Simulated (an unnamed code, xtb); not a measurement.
Isomers of C6H8Cl2 in order of energy

7 gas-phase structures of C6H8Cl2, from a drawn sample of its isomers (lower ones may exist). Each was relaxed with GFN2-xTB; where two conformers were screened, the lower at r2SCAN-D4/def2-SVP is listed:

A. `ClC=C1CC(CCl)C1`, a singlet
B. `C=C(/C=C(\C)Cl)CCl`, a singlet
C. `C=C(CCl)[C@@H]1C[C@H]1Cl`, a singlet
D. `C=C1C[C@@H](Cl)C[C@H]1Cl`, a singlet
E. `CC1=CC[C@@H](Cl)[C@@H]1Cl`, a singlet
F. `C=C(C)CC=C(Cl)Cl`, a singlet
G. `CC/C=C(Cl)/C=C/Cl`, a singlet

Q: Make a reasoned guess at their ranking by r2SCAN-D4/def2-SVP single-point energy.

A: Calculated order at r2SCAN-D4/def2-SVP: E (0.0), D (7.4), G (18.1), B (21.8), A (25.8), F (25.8), C (30.1) kcal/mol. Less than 1 kcal/mol parts A and F, so the order within that pair means little.

Energies above the lowest of each column, in kcal/mol; the last columns are at PBE-D3(BJ)/def2-SVP geometries and were run for some of them only (a dash: not run or not comparable):

| structure | GFN2-xTB | HF/STO-3G | r2SCAN-D4/def2-SVP | PBE-D3(BJ)/def2-SVP | CCSD(T)/def2-SVP + ΔMP2/def2-TZVPP |
| --- | --- | --- | --- | --- | --- |
| E | 0.0 | 0.0 | 0.0 | 0.0 | 0.0 |
| D | 4.0 | 5.0 | 7.4 | 7.0 | 6.1 |
| G | 21.9 | 45.4 | 18.1 | 16.6 | 18.9 |
| B | 26.5 | 49.5 | 21.8 | – | – |
| A | 17.8 | 25.8 | 25.8 | – | – |
| F | 26.4 | 52.9 | 25.8 | – | – |
| C | 29.5 | 46.7 | 30.1 | – | – |

Every level run on E puts it lowest or level with the lowest. Flexible structures stand in one conformer each, not always the lowest. Frequencies (GFN2-xTB) were run for D, E, G alone. ΔMP2 is the change of the MP2 energy from the smaller to the larger basis.

Over these structures GFN2-xTB departs from r2SCAN-D4/def2-SVP by 3.0 kcal/mol on average once a common shift is removed. The r2SCAN-D4/def2-SVP energy: about 2.1 s on a shared host (unnamed code, xtb 6.7.1).

Hardware used for the timed runs behind this: 4 threads of Arm Neoverse V2. The machines were shared with other jobs. The unnamed code was a development build.
